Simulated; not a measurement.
Q: Po, configuration [Xe] 4f14 5d10 6s1 6p5 (not the ground configuration). Calculated with a radial shooting solver on a logarithmic mesh with Libxc functionals: Dirac Kohn-Sham, LDA (Slater exchange, Perdew-Wang correlation), spin-unpolarised, spherical densities, finite nucleus; open shells fill j = l - 1/2 first; Fermi nuclear charge, rms radius 5.5628 fm. Some entries of the table are withheld. Estimate them.

orbital,occ.,eigenvalue (eV),<r> (bohr)
1s1/2,2,-92964.58,(1)
2s1/2,2,-16767.17,0.06472
2p1/2,2,-16130.81,0.05293
2p3/2,4,-13677.29,0.06210
3s1/2,2,-4069.513,0.1683
3p1/2,2,-3778.818,0.1588
3p3/2,4,-3227.711,0.1755
3d3/2,4,-2747.733,0.1521
3d5/2,6,-2631.242,0.1572
4s1/2,2,-946.4547,0.3702
4p1/2,2,-819.1154,(2)
4p3/2,4,-682.1313,(3)
4d3/2,4,-474.0427,(4)
4d5/2,6,-448.4731,(5)
4f5/2,6,-177.5121,0.4261
5s1/2,2,-172.6737,0.8095
4f7/2,8,-171.5293,0.4322
5p1/2,2,(6),0.8582
5p3/2,4,(7),0.9464
5d3/2,4,-36.5147,1.151
5d5/2,6,-33.0344,1.191
6s1/2,1,-17.8595,2.036
6p1/2,2,-8.2379,2.488
6p3/2,3,-5.6304,2.878

A: 
(1) 1s1/2 <r> (bohr): 0.01555
(2) 4p1/2 <r> (bohr): 0.3705
(3) 4p3/2 <r> (bohr): 0.4056
(4) 4d3/2 <r> (bohr): 0.4081
(5) 4d5/2 <r> (bohr): 0.4192
(6) 5p1/2 eigenvalue (eV): -127.6014
(7) 5p3/2 eigenvalue (eV): -100.1967

The calculation behind this took 0.22 s of wall time on one thread (processor not recorded).
